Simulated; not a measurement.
Input:

Input:
```yaml
crystal:
  periodic: [false, false, false]
  atoms:
    - {symbol: In, position_ang: [0.05733236, -0.09927199, -0.24914289]}
    - {symbol: F, position_ang: [-1.71727642, -0.80244287, 0.47243683]}
    - {symbol: F, position_ang: [-0.07684334, 1.93697527, -0.24160162]}
    - {symbol: F, position_ang: [1.48197692, -0.59405154, 1.12560944]}
basis:
  gaussian:
    orbitals: def2-SVP
total_charge: -1
magnetization: {spin_polarized: true, initial_magnetization: 1}
correlation: {method: ccsd_t, electrons: outside_noble_gas}
```

Question: Which total energy does the run end on?

Answer: -488.03786 Eh (CCSD(T)/def2-SVP). The basis has 68 functions.
